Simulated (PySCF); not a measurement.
Geometry (Å), X unknown:
| atom | x | y | z |
| --- | --- | --- | --- |
| C1 | -0.57 | 1.26 | -0.70 |
| N2 | -0.25 | 0.16 | 0.21 |
| C3 | -1.08 | -1.02 | -0.01 |
| X4 | 1.83 | -0.34 | 0.12 |
| H5 | -1.63 | 1.54 | -0.65 |
| H6 | -0.34 | 0.94 | -1.73 |
| H7 | 0.06 | 2.12 | -0.47 |
| H8 | -0.38 | 0.48 | 1.17 |
| H9 | -0.81 | -1.80 | 0.72 |
| H10 | -0.88 | -1.42 | -1.01 |
| H11 | -2.16 | -0.79 | 0.08 |
| H12 | 1.86 | -1.45 | 1.24 |
| H13 | 2.44 | 1.08 | 0.47 |
| H14 | 1.88 | -0.81 | -1.39 |

Total charge 0, multiplicity 1, PBE0-D3(BJ)/def2-SVP geometry.

GIAO shieldings of the other atoms, PBE0, dyall-v2z on X and pcJ-1 elsewhere, two-component X2C with screened spin–orbit coupling, gas phase (PySCF).

```json
{"atoms": "N2", "spin-free (ppm)": "224.2", "with spin–orbit (ppm)": "228.5"}
{"atoms": "C1/C3", "spin-free (ppm)": "144.0", "with spin–orbit (ppm)": "145.1"}
{"atoms": "H5/H6/H7/H9/H10/H11", "spin-free (ppm)": "28.90", "with spin–orbit (ppm)": "28.88"}
{"atoms": "H8", "spin-free (ppm)": "30.11", "with spin–orbit (ppm)": "30.12"}
{"atoms": "H12/H13/H14", "spin-free (ppm)": "26.89", "with spin–orbit (ppm)": "26.34"}
```

The difference holds spin–orbit coupling.

Question: What is X, and roughly what is its own shielding with spin–orbit coupling?

Answer: X is gallium (Ga); σ = 1683 ppm at X4. The compound is SMILES [GaH3-][NH+](C)C, C2H10GaN.

Of two timed runs behind this (PBE0/pcJ-1 Ga:dyall-v2z NMR shielding; inputs of 14 atoms), the shorter took 68 s of wall time and the longer 2.6 min, on one thread of Arm Neoverse V1. The hosts were shared with other jobs.
